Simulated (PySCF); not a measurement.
Here is a job for PySCF.
```python
from pyscf import gto, scf, dft, solvent

mol = gto.M(
    atom='''
C     0.052941   -0.723578   -0.775682
S    -0.048996   -0.074574    0.808611
C    -0.035316    0.729533   -0.834819
H     0.835951   -1.371669   -1.116288
H     0.827210    1.351631   -1.060041
H    -0.984976    1.177494   -1.098431
''',
    basis='def2-svp',
    charge=0,
    spin=1,
    verbose=4,
)

mf = dft.UKS(mol)
mf.xc = 'pbe0'
mf = mf.PCM()
mf.with_solvent.method = 'IEF-PCM'
mf.with_solvent.eps = 19.264
mf.kernel()
```

Problem. Predict the Mulliken (on the basis functions themselves) charges in atom order from PBE0/def2-SVP, IEF-PCM(2-propanol) (PySCF).

Solution. C1 -0.14, S2 -0.11, C3 -0.11, H4 0.11, H5 0.12, H6 0.12

Problem. What <S^2> does PBE0/def2-SVP, IEF-PCM(2-propanol) give?

Solution. 0.755

These values belong to the state on which the SCF converged, which isn't shown to be the lowest.
